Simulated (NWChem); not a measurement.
CH6AlAsO; SMILES [AsH2][Al]([OH])[CH3]

```xyz
10

Al     0.0462     0.9873    -0.0308
As    -0.2419    -1.4440     0.0512
H      0.7556    -1.6365    -1.0968
H     -1.4378    -1.3760    -0.9106
C     -1.4132     2.3045     0.0784
H     -1.5291     2.8377    -0.8749
H     -1.2202     3.0624     0.8488
H     -2.3766     1.8343     0.3078
O      1.6941     1.4824    -0.1020
H      1.9434     2.4150    -0.0768
```
Atoms are numbered in this order, from 1.

All runs: NWChem. Pople sets run with spherical d functions. The geometry was optimised at B3LYP/6-31G* (spherical d). GIAO values for the isolated, static molecule; σ is the absolute isotropic shielding, δ = σ(reference) − σ with the isolated reference molecule computed at the same levels (13C: tetramethylsilane, 1H: tetramethylsilane, 17O: water).

For level Hartree-Fock/6-31G*:

```
Property                  Value
-----------------------  ------
σ Al1 (ppm)               426.0
σ As2 (ppm)              2189.8
δ H6 (rotor mean) (ppm)   -0.37
δ O9 (ppm)                 49.5
```

Task: Estimate the same quantities for level LDA (Slater exchange, VWN5)/pcSseg-1.

Result: 
* **σ Al1 (ppm)**: 283.1
* **σ As2 (ppm)**: 1973.1
* **δ H6 (rotor mean) (ppm)**: -0.25
* **δ O9 (ppm)**: 117.6
